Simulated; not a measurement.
All-electron atom: Er6+ in [Kr] 4d10 4f10 5s2 5p4.

Calculated with a radial shooting solver on a logarithmic mesh with Libxc functionals: scalar-relativistic Kohn-Sham, BLYP, spin-polarised, spherical densities, point nucleus; open shells are filled with parallel spins first (spin-orbit coupling, left out, can overturn this in heavy ions).

Energy parts (hartree):
part                       energy
total                 -13077.7640
kinetic                14182.0699
electron-nucleus      -31891.9059
Hartree                 4907.6003
exchange-correlation    -275.5284

Orbitals (lengths in bohr, moments of r in powers of bohr; <r^-3> diverges for s and p1/2):
orbital  occ.  eigenvalue (hartree)   <1/r>      <r^2>  <r^-3>
1s up       1             -2112.166   77.58  0.0005677       -
1s down     1             -2112.159   77.58  0.0005677       -
2s up       1             -357.6372   18.06   0.008833       -
2s down     1             -357.6319   18.06   0.008832       -
2p up       3             -316.6926   16.67   0.007186   14330
2p down     3             -316.6855   16.67   0.007186   14330
3s up       1             -82.79118   6.656    0.05806       -
3s down     1             -82.71703   6.660    0.05800       -
3p up       3             -70.33968   6.218    0.05846    3084
3p down     3             -70.26493   6.222    0.05839    3089
3d up       5             -54.74982   5.894    0.04878   409.2
3d down     5             -54.69141   5.897    0.04869   409.8
4s up       1             -19.07340   2.819     0.2902       -
4s down     1             -18.91703   2.817     0.2903       -
4p up       3             -14.96686   2.581     0.3283   702.0
4p down     3             -14.81305   2.579     0.3284   700.6
4d up       5              -9.46631   2.287     0.3886   78.76
4d down     5              -9.31352   2.285     0.3887   78.58
4f up       7              -3.41251   1.789     0.6219   12.24
4f down     3              -3.25763   1.784     0.6306   12.19
5s up       1              -4.91675   1.137      1.533       -
5s down     1              -4.77633   1.131      1.551       -
5p up       3              -3.83469  0.9933      1.952   116.3
5p down     1              -3.70655  0.9827      1.995   113.5
5d up       0              -2.46422  0.7734      3.111   9.634
5d down     0              -2.36931  0.7529      3.268   8.990
6s up       0              -2.05345  0.5435      6.429       -
6s down     0              -2.01717  0.5339      6.618       -

The highest occupied level is 4f down at -88.645 eV. Spin moment in Bohr magnetons: 6. For comparison, the ionisation energy in NIST's Atomic Spectra Database is 114 eV (theoretical). In exact Kohn-Sham theory the highest level is minus the ionisation energy, but local and semilocal functionals leave it too shallow, through self-interaction and a potential that decays too fast; potentials with the right tail come closer. Summed over all electrons, <r^2> = 24.63 bohr^2, which gives a Langevin (diamagnetic) susceptibility term of -19.5 x 10^-6 cm^3/mol.

The calculation behind this took 0.29 s of wall time on one thread (processor not recorded).
